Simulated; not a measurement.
All-electron atom: Hs in [Hg] 5f14 6p5 6d6 7s2 7d1 (not the ground configuration).

Method: scalar-relativistic Kohn-Sham, XLYP, spin-polarised, spherical densities, finite nucleus; open shells are filled with parallel spins first (spin-orbit coupling, left out, can overturn this in heavy ions); Fermi nuclear charge, rms radius 5.97 fm (estimated from 0.836 A^(1/3) + 0.57 fm); computed with a radial shooting solver on a logarithmic mesh with Libxc functionals.

Energy parts (eV):
part                       energy
total                 -1157212.50
kinetic                1486298.16
electron-nucleus      -3042429.36
Hartree                 416315.73
exchange-correlation    -17397.03

Orbitals (lengths in bohr, moments of r in powers of bohr; <r^-3> diverges for s and p1/2; r(max) is where P^2 peaks):
orbital  occ.  eigenvalue (eV)   <1/r>    r(max)  <r^-3>
1s up       1        -174156.7   170.6  0.005803       -
1s down     1        -174156.6   170.6  0.005803       -
2s up       1        -34831.36   40.31   0.03682       -
2s down     1        -34831.20   40.31   0.03682       -
2p up       3        -26841.20   29.84   0.03347   97470
2p down     3        -26841.03   29.84   0.03347   97470
3s up       1        -9240.217   14.50    0.1059       -
3s down     1        -9240.132   14.50    0.1059       -
3p up       3        -7095.861   11.65    0.1133   25240
3p down     3        -7095.774   11.65    0.1133   25240
3d up       5        -5689.153   10.56   0.09359    2338
3d down     5        -5689.028   10.56   0.09359    2338
4s up       1        -2584.849   6.353    0.2348       -
4s down     1        -2584.684   6.352    0.2348       -
4p up       3        -1889.789   5.268    0.2597    7202
4p down     3        -1889.634   5.268    0.2598    7202
4d up       5        -1353.983   4.727    0.2623   625.6
4d down     5        -1353.807   4.727    0.2623   625.7
4f up       7        -841.2131   4.376    0.2219   146.4
4f down     7        -841.0442   4.376    0.2219   146.4
5s up       1        -647.4852   2.991    0.4706       -
5s down     1        -647.1033   2.990    0.4706       -
5p up       3        -418.8659   2.478    0.5346    1992
5p down     3        -418.5300   2.478    0.5347    1992
5d up       5        -227.6220   2.104    0.5902   150.1
5d down     5        -227.2514   2.105    0.5903   150.2
5f up       7         -52.3598   1.628    0.6696   23.39
5f down     7         -51.5594   1.638    0.6687   23.66
6s up       1        -114.2011   1.320    0.9529       -
6s down     1        -112.5704   1.329    0.9497       -
6p up       3         -56.4663   1.017     1.158   358.6
6p down     2         -53.9823   1.024     1.152   366.0
6d up       5         -12.8013  0.6772     1.548   14.60
6d down     1         -10.3312  0.6592     1.555   13.83
7s up       1         -13.5157  0.4976     2.236       -
7s down     1         -11.9609  0.4772     2.285       -
7d up       1          -0.6449  0.1192     8.643  0.2174

The highest occupied level is 7d up at -0.645 eV. Summed over all electrons, <r^2> = 189.9 bohr^2, which gives a Langevin (diamagnetic) susceptibility term of -150 x 10^-6 cm^3/mol. Spin moment in Bohr magnetons: 6. The electron density at the nucleus is 2.823e+07 e/bohr^3 (large components only). The density falls to 0.001 e/bohr^3 at r = 4.38 bohr.

Run time: the calculation behind this took 0.51 s on one thread (processor not recorded).
